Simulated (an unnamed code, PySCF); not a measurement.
System: HCl₂ (charge -1, singlet). It need not be the lowest isomer of its formula. 
Geometry from a B3LYP-D3(BJ)/def2-TZVP (unnamed code) optimisation:
SMILES: Cl.[Cl-]
```xyz
3

Cl     0.0000     0.0000    -1.5741
H      0.0000     0.0000     0.0000
Cl     0.0000     0.0000     1.5741
```
Charge -1, spin multiplicity 1.

Total electronic energies in hartree. Valence correlation only, unless marked. Spin-orbit coupling is left out. Non-relativistic. Basis-set limits of correlation are two-point, X^-3; Hartree-Fock from the larger set.

| level | program | energy (Eh) |
|---|---|---|
| HF/6-31G | unnamed code | -919.60041 |
| SVWN5/def2-TZVPD | PySCF | -918.17150 |
| LC-wPBE/def2-TZVPD | unnamed code | -920.89289 |
| MP2/def2-SVPD | unnamed code | -919.72095 |
| MP2/cc-pV(T+d)Z | unnamed code | -920.11762 |
| SCS-MP2/def2-QZVPPD | unnamed code | -920.17270 |
| CCSD/STO-3G | unnamed code | -909.71595 |
| CCSD/6-31G | unnamed code | -919.70737 |
| CCSD(T)/CBS(aug-cc-pV(T+d)Z,aug-cc-pV(Q+d)Z) | unnamed code | -920.2578 |

Totals of different functionals don't rank their quality; only differences between species are comparable.
